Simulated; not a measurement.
Reaction (substitution at a C–O bond): `CC(C)[O][Ge][O]C(C)C` + `BNC(C)C` → `BN(C(C)C)C(C)C` + `CC(C)[O][Ge][OH]`

Program: an electronic-structure code. Geometries: PBE0-D4/def2-TZVP. ΔE: electronic, gas phase. CBS: MP2 limit from def2 TZ/QZ plus the TZ coupled-cluster correction, frozen cores. Functionals use def2-TZVPP. For Ge outer-core shells are correlated without core-valence functions, which leaves a few kJ/mol of doubt a bond. Scalar relativity is left out up to krypton. Each species was taken in one conformer, which may not be the lowest.

`CC(C)[O][Ge][O]C(C)C`:

Z-matrix (Å, degrees):
```
C
C 1 1.514
H 1 1.093 2 110.6
H 1 1.092 2 110.6 3 -120.2
H 1 1.093 2 110.3 3 120.1
O 2 1.424 1 107.7 3 178.7
C 2 1.516 1 112.4 3 -60.4
H 2 1.096 1 109.5 3 60.2
Ge 6 1.771 2 127.8 1 -150.2
H 7 1.092 2 110.4 1 178.3
H 7 1.093 2 110.2 1 -61.4
H 7 1.093 2 110.7 1 58.5
O 9 1.795 6 97.7 2 -0.8
C 13 1.417 9 121.3 6 178.7
C 14 1.515 13 109.0 9 -118.7
C 14 1.515 13 108.9 9 118.6
H 14 1.103 13 109.9 9 -0.1
H 15 1.093 14 110.9 13 -179.8
H 15 1.093 14 110.0 13 -59.7
H 15 1.092 14 110.7 13 59.8
H 16 1.092 14 110.7 13 -60.0
H 16 1.093 14 110.0 13 59.5
H 16 1.093 14 110.9 13 179.6
```

`BNC(C)C`:

Cartesian coordinates in Å:
```
B 0.404 -2.131 -0.735
N 0.123 -1.084 0.123
C -0.014 0.322 -0.214
C -1.412 0.822 0.116
C 1.054 1.152 0.481
H 0.560 -1.899 -1.901
H 0.486 -3.239 -0.289
H -0.009 -1.271 1.108
H 0.138 0.387 -1.296
H -1.527 1.871 -0.166
H -2.168 0.236 -0.409
H -1.606 0.744 1.191
H 2.052 0.800 0.216
H 0.971 2.205 0.205
H 0.948 1.084 1.569
```

`BN(C(C)C)C(C)C`:

```xyz
24

B     1.061    0.137   -1.768
N     0.273    0.154   -0.630
C    -0.814    1.122   -0.468
C    -0.573    2.065    0.703
C    -2.175    0.447   -0.377
C     0.473   -0.790    0.480
C     0.234   -2.226    0.040
C     1.843   -0.619    1.118
H     0.844    0.934   -2.636
H     1.943   -0.666   -1.876
H    -0.799    1.718   -1.384
H    -0.580    1.539    1.661
H    -1.359    2.823    0.742
H     0.388    2.573    0.598
H    -2.268   -0.166    0.524
H    -2.966    1.200   -0.342
H    -2.348   -0.192   -1.244
H    -0.276   -0.550    1.240
H     0.326   -2.908    0.889
H     0.965   -2.520   -0.716
H    -0.764   -2.342   -0.388
H     1.991    0.408    1.455
H     2.631   -0.859    0.401
H     1.950   -1.284    1.979
```

`CC(C)[O][Ge][OH]`:

Z-matrix (Å, degrees):
```
C
C 1 1.517
H 1 1.095 2 110.3
H 1 1.091 2 110.4 3 119.7
H 1 1.093 2 111.0 3 -119.9
C 2 1.518 1 111.9 3 59.2
O 2 1.416 1 109.8 3 -66.9
H 2 1.098 1 108.4 3 178.3
H 6 1.093 2 110.8 1 -178.4
H 6 1.092 2 110.4 1 61.9
H 6 1.094 2 111.3 1 -57.6
Ge 7 1.797 2 127.8 1 90.1
O 12 1.778 7 93.8 2 -177.0
H 13 0.965 12 111.0 7 0.4
```

| level | ΔE (eV) |
| --- | --- |
| PBE-D4 | 0.03 |
| HF/def2-TZVPP | 0.29 |

(1) What does CCSD(T)/CBS give? (An estimate is asked.)

Largest T1 diagnostic among the species: 0.014.

## Answers

(1) The calculation gave: -0.02 eV. The listed levels differ from it by 0.05, 0.31 eV.

In def2-TZVPP, CCSD(T) changes the Hartree–Fock value by −0.31 eV (the triples alone add −0.03 eV) and MP2 changes it by −0.36 eV. The D4 term adds −0.12 eV with B3LYP and −0.07 eV with PBE0; it sums over pairs of atoms, weighted by their polarisabilities, and B3LYP, whose exchange is more repulsive, gets the larger term.

B3LYP here is the variant with VWN-RPA as its local correlation; programs differ in this.

CCSD(T)/CBS has its own doubt, a few kJ/mol and more with outer-core shells, so smaller differences from it don't rank the levels.

Wall times of runs on species here (14 to 24 atoms): PBE-D4/def2-TZVPP single point (4 runs), 2.5 to 3.5 s each on 2 to 4 threads, plus one NVIDIA H100 GPU for 3 of the runs; PBE0-D4/def2-TZVPP single point (4 runs), 1.8 to 2.7 s each on 2 to 4 threads, plus one NVIDIA H100 GPU for 3 of the runs; PBE0-D4/def2-TZVP relaxation (4 runs), 10 to 20 s each on 2 to 4 threads, plus one NVIDIA H100 GPU for 3 of the runs; CCSD(T)/def2-TZVPP single point (4 runs), 11 s to 11 min each on 2 to 4 threads, plus one NVIDIA H100 GPU for 3 of the runs; PBE0-D4/def2-TZVP vibrational analysis, 2.9 min on 4 threads. They ran on AMD EPYC 7R13 or Arm Neoverse V2 (where recorded). Some hosts and some GPUs were shared, and the program was a development build.
